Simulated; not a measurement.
The same ligand exchange along the group C, Si, Ge.

Isolated molecules relaxed with PBE0-D4/def2-TZVP; ΔE leaves out vibrations. CCSD(T)/CBS is the MP2 limit (def2-TZVPP, def2-QZVPP) plus CCSD(T) − MP2 in def2-TZVPP, frozen cores. This one scheme is used for every species. Functionals use def2-TZVPP. For Ge outer-core shells are correlated without core-valence functions, which leaves a few kJ/mol of doubt a bond. Scalar relativity is left out up to krypton. One conformer a species, not always the lowest.

```
                                                     reaction  CCSD(T)/CBS(def2) (kJ/mol)
                                 `OCCO` + H–F → `OCF` + CH₃OH                           ?
                `O[SiH2][SiH2]O` + H–F → `O[SiH2]F` + silanol                        -167
`[OH][GeH2][GeH2][OH]` + H–F → `[OH][GeH2][F]` + `[OH][GeH3]`                         -50
```

(1) Fill in the missing values. (Estimate.)

Largest T1 diagnostic: 0.012, for `[OH][GeH2][GeH2][OH]`.

Answers

(1) Computed: `OCCO` + H–F → `OCF` + CH₃OH: +34.7 kJ/mol.

Wall-clock times of runs on species here (2 to 10 atoms): PBE0-D4/def2-TZVPP single point (10 runs), 0.15 to 5 s each; PBE0-D4/def2-TZVP vibrational analysis (9 runs), 1.2 s to 3 min each. They ran on 2 to 4 threads of various AMD EPYC and Intel Xeon processors (where recorded). Some hosts were shared, and the program was a development build.
